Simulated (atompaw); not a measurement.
**Plane-wave convergence, PAW (atompaw) potential for Ra (Z = 88)**

radium (Ra), PAW, made with atompaw 4.2.0.5 (PBE, scalar-relativistic). Core [Rn], reference 6d0 7s2 7p0. Waves: 7s (bound): rc 3.00 bohr; 7s channel at 0.6 Ry: rc 3.00 bohr; 7p (bound, empty): rc 3.00 bohr; 7p channel at 5.05 Ry: rc 3.00 bohr; 6d (bound, empty): rc 3.00 bohr; 6d channel at 1.2 Ry: rc 3.00 bohr. Local part: troulliermartins scheme with l = 3 at 0 Ry, radius 2.40 bohr. Core correction: smooth core density matched at 2.85 bohr. Augmentation charge: gaussian compensation charge, radius 2.65 bohr; PAW radius 3.00 bohr; waves and projectors: custom polynom gramschmidtortho.

The pseudo-atom Hamiltonian at the reference potential is diagonalised in spherical Bessel functions j_l(qr) that vanish at 20 bohr, with q² up to the cutoff. All-electron valence levels (Ry): 7s -0.2412, 7p -0.0741, 6d -0.0964.

Task: How do the lowest levels (Ry) of each channel move with the cutoff, and are there ghosts?

Result:

| cutoff (Ry) | s #1 | s #2 | s #3 | s #4 | p #1 | p #2 | d #1 | d #2 | f #1 | Σ f·Δε (mRy) |
| --- | --- | --- | --- | --- | --- | --- | --- | --- | --- | --- |
| 8 | -2.6262 | -0.2411 | 0.0019 | 0.1261 | -1.2790 | -0.0739 | -0.0963 | 0.0483 | 0.0831 | 0.2 |
| 10 | -2.6263 | -0.2411 | 0.0018 | 0.1261 | -1.2893 | -0.0739 | -0.0964 | 0.0483 | 0.0831 | 0.1 |
| 400 | -2.6311 | -0.3221 | -0.2412 | 0.0018 | -1.2983 | -0.0740 | -0.0964 | 0.0483 | 0.0820 | 0.0 |

Result: ghost states, extra bound levels that the all-electron valence spectrum of the same l lacks: s at -35.8 eV, p at -17.7 eV, s at -4.4 eV (a true bound ghost makes a file unfit for plane-wave use); 10 mRy is reached at 6 Ry and 1 mRy at 6 Ry.

Timing: the atompaw run behind this took 17 s of wall time on one thread (processor not recorded).
